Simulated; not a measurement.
Initial-state core-level shifts of neutral curium when its valence configuration changes from [Rn] 5f7 6d1 7s2. Method: scalar-relativistic Kohn-Sham, r2SCAN, spin-polarised, spherical densities, finite nucleus; open shells are filled with parallel spins first (spin-orbit coupling, left out, can overturn this in heavy ions); meta-GGA in the generalised Kohn-Sham scheme; Fermi nuclear charge, rms radius 5.8153 fm; computed with a radial shooting solver on a logarithmic mesh with Libxc functionals. Shifts are changes of the shell-averaged eigenvalues in eV (positive: less bound); the change of the density at the nucleus, which sets a Mossbauer isomer shift, is in e/bohr^3, on a base of 9.647e+06.

valence                      1s      2s      3p      5s  density at nucleus
5f6.5 6d1.5 7s2          -2.563  -2.700  -2.877  -2.787               +94.0
5f7 6d3                  +1.916  +1.980  +1.939  +1.966              -406.5
5f6 6d1 7s2 7p1          -8.108  -8.432  -8.772  -8.566              +261.7
5f7 6d1 7s1 7p1          -1.225  -1.221  -1.224  -1.225              -175.6
5f7 6d1 7s1.5 7p0.5      -0.704  -0.701  -0.701  -0.702               -88.8
5f6 6d2 7s2              -5.171  -5.454  -5.821  -5.616              +189.6
5f8 7s2                  +4.401  +4.617  +4.897  +4.822              -155.0
5f7.5 6d0.5 7s1.5 7p0.5  +1.521  +1.640  +1.791  +1.741              -164.5

Cost: 9 timed runs behind this needed 0.32 to 0.6 s of wall time each (median 0.36 s), on one thread (processor not recorded).
